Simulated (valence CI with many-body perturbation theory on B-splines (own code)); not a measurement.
**Level structure of Es⁶⁸⁺**

Level of theory: configuration interaction combined with many-body perturbation theory (CI+MBPT): three valence electrons over a frozen Dirac-Fock core [Ar] 3d10, radial functions for each j: 11 s, 11 p, 10 d, 8 f, 5 g, 2 h, with the one-electron correlation potential Σ1, the two-electron term Σ2, the three-electron term Σ3, Breit, model QED; selected CI, second order for the rest, scaled by the run's own slope (own B-spline code, finite nucleus).

The last digits are not significant, and no measured levels were compared; by estimate large intervals hold to a few tenths of a per cent, small ones and those within an open d or f shell to about a per cent.

Levels 91 to 135 of 176, with energies above the lowest level, (4s^2 4p1/2) J=1/2. "Leading %" is the weight of the configuration and term that name the level; weights of strongly mixed levels are sums over their largest components and can fall short. In the jj column 3d3/2^4 stands for four electrons in 3d with j = 3/2. Lifetimes count E1, E2, E3, M1 and M2 decay at the calculated energies, and are blank where another channel may lead or the interval is too uncertain; long ones can be off by a factor of two.

```tsv
No.	Configuration	Term	J	E (eV)	Leading %	Lifetime	g	Leading jj
91	4s4p4f	²F	5/2	1741.8	42	463 fs	1.068	4s 4p3/2 4f7/2 (81 %)
92	4s4p4f	²D	3/2	1749.9	79	810 fs	0.855	4s 4p3/2 4f7/2 (90 %)
93	4p4d²	⁴G°	5/2	1755.7	51	339 fs	0.747	4p1/2 4d3/2^2 (99 %)
94	4s4p4f	²F	7/2	1757.1	52	121 fs	1.096	4s 4p3/2 4f7/2 (86 %)
95	4s4p4f	²G	9/2	1758.0	78	122 fs	1.125	4s 4p3/2 4f7/2 (96 %)
96	4s4p4f	²D	5/2	1762.8	71	111 fs	1.179	4s 4p3/2 4f7/2 (94 %)
97	4p³	²P°	3/2	1774.4	50	51.5 fs	1.310	4p3/2^3 (99 %)
98	4p4d²	²P°	1/2	1783.1	48	118 fs	0.647	4p1/2 4d3/2^2 (99 %)
99	4p4d²	²D°	3/2	1787.9	42	58.8 fs	0.793	4p1/2 4d3/2^2 (99 %)
100	4s4d²	⁴F	9/2	1793.9	62	331 fs	1.247	4s 4d5/2^2 (90 %)
101	4s4d²	²D	5/2	1800.5	51	338 fs	1.311	4s 4d5/2^2 (94 %)
102	4s4d²	²P	3/2	1810.5	46	339 fs	1.070	4s 4d5/2^2 (94 %)
103	4s4d²	²F	7/2	1811.7	59	284 fs	1.088	4s 4d5/2^2 (89 %)
104	4s4d²	²S	1/2	1817.0	63	365 fs	1.883	4s 4d5/2^2 (97 %)
105	4p4d²	⁴G°	7/2	1853.2	46	743 fs	1.006	4p1/2 4d3/2 4d5/2 (89 %)
106	4p4d²	²H°	9/2	1855.9	44	888 fs	0.991	4p1/2 4d3/2 4d5/2 (76 %)
107	4p4d²	²D°	5/2	1856.0	22	599 fs	1.037	4p1/2 4d3/2 4d5/2 (91 %)
108	4p4d²	⁴D°	3/2	1860.5	39	684 fs	1.131	4p1/2 4d3/2 4d5/2 (95 %)
109	4p4d²	⁴P°	1/2	1863.3	50	730 fs	1.772	4p1/2 4d3/2 4d5/2 (100 %)
110	4p4d²	²F°	7/2	1876.1	22	111 fs	1.071	4p1/2 4d3/2 4d5/2 (60 %)
111	4p²4f	²F°	5/2	1878.4	17	111 fs	1.083	4p1/2 4d3/2 4d5/2 (65 %)
112	4p²4f	²G°	7/2	1879.4	54	177 fs	0.929	4p1/2 4p3/2 4f5/2 (89 %)
113	4p²4f	⁴G°	5/2	1881.9	43	140 fs	0.884	4p1/2 4p3/2 4f5/2 (92 %)
114	4p²4f	⁴F°	3/2	1884.0	59	122 fs	0.676	4p1/2 4p3/2 4f5/2 (84 %)
115	4p4d²	²P°	3/2	1888.5	19	99.3 fs	1.097	4p1/2 4d3/2 4d5/2 (67 %)
116	4p²4f	²H°	9/2	1892.2	36	225 fs	1.025	4p1/2 4p3/2 4f5/2 (69 %)
117	4p²4f	²F°	5/2	1892.8	34	128 fs	1.043	4p1/2 4p3/2 4f5/2 (63 %)
118	4p²4f	²D°	3/2	1895.7	38	152 fs	1.057	4p1/2 4p3/2 4f5/2 (76 %)
119	4p²4f	²P°	1/2	1897.0	62	192 fs	0.430	4p1/2 4p3/2 4f5/2 (96 %)
120	4p²4f	⁴D°	7/2	1901.5	30	123 fs	1.164	4p1/2 4p3/2 4f5/2 (41 %)
121	4p²4f	⁴F°	9/2	1911.5	50	156 fs	1.234	4p1/2 4p3/2 4f7/2 (99 %)
122	4p²4f	²D°	5/2	1913.8	52	173 fs	1.215	4p1/2 4p3/2 4f7/2 (96 %)
123	4p²4f	²H°	11/2	1915.1	63	233 fs	1.142	4p1/2 4p3/2 4f7/2 (96 %)
124	4p²4f	²F°	7/2	1915.3	64	213 fs	1.098	4p1/2 4p3/2 4f7/2 (92 %)
125	4p²4f	²G°	7/2	1915.6	30	143 fs	1.149	4p1/2 4p3/2 4f7/2 (61 %)
126	4p²4f	²G°	9/2	1916.6	62	248 fs	1.098	4p1/2 4p3/2 4f7/2 (82 %)
127	4p²4f	²P°	3/2	1925.7	50	222 fs	1.131	4p1/2 4p3/2 4f7/2 (91 %)
128	4p²4f	²F°	5/2	1926.7	50	164 fs	0.982	4p1/2 4p3/2 4f7/2 (93 %)
129	4s4d4f	⁴H°	7/2	1945.1	85	123 fs	0.693	4s 4d3/2 4f5/2 (99 %)
130	4s4d4f	⁴F°	3/2	1954.3	62	97.7 fs	0.579	4s 4d3/2 4f5/2 (96 %)
131	4s4d4f	⁴H°	9/2	1954.7	47	99.4 fs	0.973	4s 4d3/2 4f5/2 (93 %)
132	4s4d4f	⁴F°	5/2	1956.6	36	102 fs	1.002	4s 4d3/2 4f5/2 (96 %)
133	4s4d4f	⁴G°	5/2	1966.0	62	89.2 fs	0.719	4s 4d3/2 4f5/2 (96 %)
134	4s4d4f	⁴G°	7/2	1968.8	43	92.8 fs	1.007	4s 4d3/2 4f5/2 (89 %)
135	4p4d²	⁴D°	7/2	1969.7	34	318 fs	1.216	4p1/2 4d5/2^2 (89 %)
```

Where two levels of one J and parity lie close, their mixing, g and order are uncertain.

Timing: the calculation behind this took 75 s of wall time on one thread of Arm Neoverse V2. The host was shared, so the time is rough.
